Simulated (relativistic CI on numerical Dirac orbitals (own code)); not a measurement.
Db CV: sensitivity of the levels to the model

Base calculation: Dirac-Coulomb-Breit CI, KLI orbitals optimised for each configuration, model QED (radiative potential, 1s self-energy scaled to tabulated hydrogen-like ionisation energies).

CI space: 1s, 2s, 2p, 3s, 3p, 3d, 4s, 4p, 4d, 4f, 5s, 5p, 5d, 5f, 5g, 6s, 6p, 6d. Levels of other configurations are missing.

The lowest level and the first level of each name with at least 55 % of one term (blank where a level has no safe partner in the second run):

```
     Level  Base (eV)  Shift (eV)
 1s 2S_1/2          0           0
2p 2P°_1/2     133592      -21118
 2s 2S_1/2     133793      -21315
2p 2P°_3/2     142476      -30001
3p 2P°_1/2     161245      -27937
 3s 2S_1/2     161304      -27995
 3d 2D_3/2     163889      -30581
3p 2P°_3/2     163895      -30587
 3d 2D_5/2     164496      -31188
4p 2P°_1/2     170506      -29906
 4s 2S_1/2     170530      -29930
 4d 2D_3/2     171601      -31001
4p 2P°_3/2     171603      -31003
4f 2F°_5/2     171859      -31259
 4d 2D_5/2     171860      -31260
4f 2F°_7/2     171980      -31380
5p 2P°_1/2     174625      -30650
 5s 2S_1/2     174637      -30662
 5d 2D_3/2     175176      -31201
5p 2P°_3/2     175177      -31202
5f 2F°_5/2     175308      -31333
 5d 2D_5/2     175309      -31334
```

Question: One thing was changed in a second run, which moved the levels as shown. Which?
A. non-relativistic limit
B. configuration mixing switched off
C. QED terms removed
D. Breit term removed

Answer: A. Non-relativistic limit. Without relativity the fine structure collapses and s electrons lose their extra binding.

Run times: of two timed runs behind this, the shorter needed 0.2 s of wall time and the longer 1.5 s, on one thread (processor not recorded).
